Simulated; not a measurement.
A set of 12 reactions (ligand exchange), with CCSD(T)/CBS values in kJ/mol:

```
                                                                 reaction      ΔE
            `[CH3][Al]([SH])[Cl]` + CH₃NH₂ → `C[NH][Al]([CH3])[Cl]` + H₂S    22.7
      `F[SiH2][CH2][SnH2][F]` + `[AsH3]` → `[F][SnH2][AsH2]` + `C[SiH2]F`   -58.6
                          `CB(F)C=O` + `CC(=O)O` → `CB(F)OC(C)=O` + `C=O`  -125.2
`C[N](C)[Mg][OH]` + `[SiH3]N[SiH3]` → `[OH][Mg][N]([SiH3])[SiH3]` + `CNC`   -56.5
                      `[NH2][Zn][CH2]F` + `OCF` → `[NH2][Zn][O]CF` + `CF`   -89.5
                        `ClC[SiH2][GeH3]` + CH₃NH₂ → `CN[SiH2]CCl` + GeH₄   -36.6
                         `NB[SiH2][SiH3]` + H₂Se → `NB[SiH2][SeH]` + SiH₄   -58.6
                            `[CH3][Sn][F]` + NH₃ → `[CH3][Sn][NH2]` + H–F    55.5
                                    `CC(C)[Si]F` + H₂S → `F[Si]S` + `CCC`  -120.6
       `O[SiH2][O][GeH3]` + `N[SiH2]N` → `N[SiH2]N[SiH2]O` + `[OH][GeH3]`    52.3
                                  `C[S][SbH2]` + HI → `[SbH2][I]` + CH₃SH   -49.2
                           `O[B](Cl)[GaH2]` + H₂S → `[SH][GaH2]` + `OBCl`  -119.1
```

Calculated with an electronic-structure code (gas phase, PBE0-D4/def2-TZVP geometries, no zero-point term in ΔE). CBS: MP2 limit from def2 TZ/QZ plus the TZ coupled-cluster correction, frozen cores. This one scheme is used for every species. DFT in def2-TZVPP. B3LYP here is the variant with VWN-RPA as its local correlation; programs differ in this. def2 core potentials past Kr. For As, Ga, Ge, I, Mg, Sb, Se, Sn outer-core shells are correlated without core-valence functions, which leaves a few kJ/mol of doubt a bond. Scalar relativity is left out up to krypton. One conformer a species, not always the lowest.

Give the mean, mean absolute and largest difference (level minus CCSD(T)/CBS, kJ/mol) for: PBE-D4, r2SCAN-D4, B3LYP-D4, ωB97X-V, ωB97M-V, B2PLYP, PBE, PBE0, CCSD/def2-TZVPP, HF/def2-QZVPP, MP2/def2-QZVPP, HF/CBS(def2), MP2/CBS(def2), CCSD/CBS(def2). (An estimate is asked.)

Computed: 
| level | mean | mean absolute | largest |
| --- | --- | --- | --- |
| PBE-D4 | 4.4 | 8.6 | 18.0 |
| r2SCAN-D4 | 0.3 | 3.8 | -9.9 |
| B3LYP-D4 | 0.6 | 4.0 | -8.7 |
| ωB97X-V | 1.9 | 2.5 | 11.4 |
| ωB97M-V | 1.0 | 2.7 | 7.9 |
| B2PLYP | -0.5 | 3.8 | -8.6 |
| PBE | 4.6 | 9.8 | 19.3 |
| PBE0 | 2.3 | 6.8 | 12.6 |
| CCSD/def2-TZVPP | 0.5 | 2.4 | 4.7 |
| HF/def2-QZVPP | -5.6 | 11.3 | 20.2 |
| MP2/def2-QZVPP | -2.2 | 2.8 | -8.3 |
| HF/CBS(def2) | -5.6 | 11.4 | 20.7 |
| MP2/CBS(def2) | -2.5 | 3.1 | -9.7 |
| CCSD/CBS(def2) | -0.3 | 1.2 | 3.1 |

The largest T1 diagnostic in the set is 0.016, for `[CH3][Sn][NH2]` (customary mark 0.02).

CCSD(T)/CBS is a level of theory with its own doubt, and the functionals carry their triple-zeta basis error, so these figures describe this set and don't rank the functionals.

Wall-clock times of runs on species here (2 to 13 atoms): PBE-D4/def2-TZVPP single point (45 runs), 0.2 to 14 s each on 2 to 4 threads, plus one NVIDIA H100 GPU for one of the runs; B97M-V/def2-TZVPP single point (38 runs), 0.45 to 40 s each on 2 to 4 threads; CCSD(T)/def2-QZVPP single point (16 runs), 0.75 s to 4.8 min each on 2 to 4 threads, plus one NVIDIA H100 GPU for 3 of the runs; PBE0-D4/def2-TZVP vibrational analysis (38 runs), 1.2 s to 11 min each on 2 to 4 threads, plus one NVIDIA H100 GPU for one of the runs. They ran on various AMD EPYC, Arm Neoverse and Intel Xeon processors (where recorded). Some hosts and some GPUs were shared, so the times are rough. The program was a development build.
